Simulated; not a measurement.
All-electron atom: Bk in [Rn] 5f9 7s2.

Method: scalar-relativistic Kohn-Sham, PBE, spin-polarised, spherical densities, finite nucleus; open shells are filled with parallel spins first (spin-orbit coupling, left out, can overturn this in heavy ions); Fermi nuclear charge, rms radius 5.82 fm (estimated from 0.836 A^(1/3) + 0.57 fm); hard spherical wall at 12 bohr; computed with a radial shooting solver on a logarithmic mesh with Libxc functionals.

Energy parts (eV):
total: -872077.15
kinetic: 1048753.38
electron-nucleus: -2228964.24
Hartree: 322282.83
exchange-correlation: -14149.11

Orbitals (lengths in bohr, moments of r in powers of bohr; <r^-3> diverges for s and p1/2; r(90%) holds 90 % of the orbital's charge):
| orbital | occ. | eigenvalue (eV) | <r^2> | r(90%) | <r^-3> |
|---|---|---|---|---|---|
| 1s up | 1 | -132057.9 | 0.0002247 | 0.0235 | - |
| 1s down | 1 | -132057.9 | 0.0002247 | 0.0235 | - |
| 2s up | 1 | -25206.67 | 0.003332 | 0.0828 | - |
| 2s down | 1 | -25206.65 | 0.003332 | 0.0828 | - |
| 2p up | 3 | -20540.27 | 0.003069 | 0.0819 | 59690 |
| 2p down | 3 | -20540.25 | 0.003069 | 0.0819 | 59690 |
| 3s up | 1 | -6471.367 | 0.02136 | 0.201 | - |
| 3s down | 1 | -6470.771 | 0.02136 | 0.201 | - |
| 3p up | 3 | -5191.627 | 0.02340 | 0.212 | 14780 |
| 3p down | 3 | -5190.997 | 0.02340 | 0.212 | 14790 |
| 3d up | 5 | -4167.874 | 0.01958 | 0.200 | 1561 |
| 3d down | 5 | -4167.379 | 0.01958 | 0.200 | 1561 |
| 4s up | 1 | -1698.240 | 0.09741 | 0.420 | - |
| 4s down | 1 | -1697.862 | 0.09743 | 0.420 | - |
| 4p up | 3 | -1280.917 | 0.1153 | 0.460 | 3999 |
| 4p down | 3 | -1280.606 | 0.1153 | 0.460 | 3998 |
| 4d up | 5 | -891.3547 | 0.1250 | 0.487 | 389.0 |
| 4d down | 5 | -891.0067 | 0.1250 | 0.487 | 388.9 |
| 4f up | 7 | -490.0289 | 0.1203 | 0.495 | 88.89 |
| 4f down | 7 | -489.4638 | 0.1202 | 0.494 | 88.88 |
| 5s up | 1 | -385.2917 | 0.4048 | 0.848 | - |
| 5s down | 1 | -383.4477 | 0.4033 | 0.846 | - |
| 5p up | 3 | -253.2445 | 0.5194 | 0.966 | 999.4 |
| 5p down | 3 | -250.8511 | 0.5172 | 0.964 | 1006 |
| 5d up | 5 | -122.4993 | 0.7087 | 1.15 | 80.79 |
| 5d down | 5 | -119.6414 | 0.7062 | 1.15 | 81.47 |
| 5f up | 7 | -4.6949 | 1.900 | 2.00 | 8.872 |
| 5f down | 2 | -1.9617 | 2.209 | 2.15 | 8.506 |
| 6s up | 1 | -55.3442 | 1.965 | 1.89 | - |
| 6s down | 1 | -52.6795 | 1.998 | 1.90 | - |
| 6p up | 3 | -24.5292 | 3.171 | 2.43 | 151.6 |
| 6p down | 3 | -22.6275 | 3.289 | 2.49 | 144.0 |
| 6d up | 0 | -1.0723 | 15.47 | 5.92 | 3.179 |
| 6d down | 0 | -0.6312 | 18.83 | 6.56 | 2.395 |
| 6f up | 0 | 3.0480 | 60.64 | 9.80 | 0.04920 |
| 6f down | 0 | 3.0319 | 61.08 | 9.82 | 0.09120 |
| 7s up | 1 | -4.0283 | 17.50 | 5.82 | - |
| 7s down | 1 | -3.7693 | 18.53 | 5.99 | - |
| 7p up | 0 | -0.7921 | 35.11 | 8.15 | 8.052 |
| 7p down | 0 | -0.7202 | 36.37 | 8.27 | 7.651 |

The highest occupied level is 5f down at -1.962 eV. The electron density at the nucleus is 1.055e+07 e/bohr^3 (large components only). The density falls to 0.001 e/bohr^3 at r = 5.12 bohr. The spin density at the nucleus is 2.41 e/bohr^3 (1s 0.07, 2s -2.39, 3s -18.33, 4s 17.55, 5s -66.54, 6s 54.95, 7s 17.08). Spin moment in Bohr magnetons: 5. Summed over all electrons, <r^2> = 92.31 bohr^2, which gives a Langevin (diamagnetic) susceptibility term of -73.1 x 10^-6 cm^3/mol.

Cost: the calculation behind this took 0.38 s of wall time on one thread (processor not recorded).
